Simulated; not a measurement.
Tm, configuration [Xe] 4f11 5d2 6s2 (not the ground configuration). All-electron calculation, scalar-relativistic Kohn-Sham, LDA (Slater exchange, Perdew-Wang correlation), spin-unpolarised, spherical densities, finite nucleus; Fermi nuclear charge, rms radius 5.2256 fm. Program: a radial shooting solver on a logarithmic mesh with Libxc functionals.

Normalised radial functions P(r) = r R(r), r in bohr:

| r | 4p | 4f | 5d |
|---|---|---|---|
| 0.003941 | 0.0347 | 0.0000 | 0.0001 |
| 0.006268 | 0.0741 | 0.0000 | 0.0004 |
| 0.00997 | 0.1524 | 0.0001 | 0.0015 |
| 0.01573 | 0.2885 | 0.0003 | 0.0048 |
| 0.02502 | 0.4852 | 0.0015 | 0.0151 |
| 0.03947 | 0.6368 | 0.0071 | 0.0418 |
| 0.06277 | 0.4684 | 0.0312 | 0.0981 |
| 0.09984 | -0.2627 | 0.1172 | 0.1699 |
| 0.1575 | -0.9265 | 0.3440 | 0.1615 |
| 0.2505 | -0.1576 | 0.7601 | -0.0452 |
| 0.3953 | 1.3833 | 1.1390 | -0.2737 |
| 0.6286 | 1.3143 | 1.1172 | -0.1091 |
| 0.9998 | 0.3574 | 0.7237 | 0.3729 |
| 1.577 | 0.0263 | 0.3182 | 0.6560 |
| 2.509 | 0.0003 | 0.0880 | 0.5715 |
| 3.99 | 0.0000 | 0.0135 | 0.3188 |
| 6.295 | 0.0000 | 0.0009 | 0.1086 |
| 10.01 | 0.0000 | 0.0000 | 0.0167 |

4p: eigenvalue -341.53 eV, 2 radial nodes at r = 0.0871, 0.262 bohr, <r> = 0.527 bohr, 90 % of the charge inside 0.767 bohr. 4f: eigenvalue -16.784 eV, 0 radial nodes, <r> = 0.721 bohr, 90 % of the charge inside 1.22 bohr. 5d: eigenvalue -3.207 eV, 2 radial nodes at r = 0.233, 0.705 bohr, <r> = 2.49 bohr, 90 % of the charge inside 4.09 bohr.

The calculation behind this took 0.21 s (wall time) on one thread (processor not recorded).
